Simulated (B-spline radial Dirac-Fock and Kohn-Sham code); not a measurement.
# X-ray scattering factor of Pa⁴³⁺

System: Pa⁴³⁺, [Kr] 4d10 4f2.

These are calculated numbers from a radial B-spline solver; the model is Dirac-Fock orbitals of the configuration average with a finite nucleus. f₀ is the Fourier transform of the spherical electron density, S the Waller-Hartree incoherent function, and s = sin θ/λ.

```
s (Å⁻¹)      f₀       S
      0  48.000   0.000
   0.07  47.897   0.081
   0.08  47.866   0.105
    0.1  47.791   0.164
   0.11  47.747   0.198
   0.14  47.592   0.320
   0.16  47.468   0.417
   0.19  47.252   0.585
   0.23  46.910   0.849
   0.28  46.399   1.242
   0.33  45.798   1.699
   0.39  44.968   2.322
   0.47  43.694   3.262
   0.56  42.068   4.434
   0.67  39.867   5.974
    0.8  37.075   7.866
   0.95  33.766  10.045
   1.14  29.713  12.689
   1.36  25.539  15.527
   1.62  21.586  18.585
   1.94  18.150  21.958
   2.31  15.588  25.317
   2.76  13.446  28.611
```

f₀ starts at the number of electrons, 48, and has fallen to half at s ≈ 1.46 Å⁻¹. The sum of ⟨r²⟩ over the electrons is 2.845 bohr².
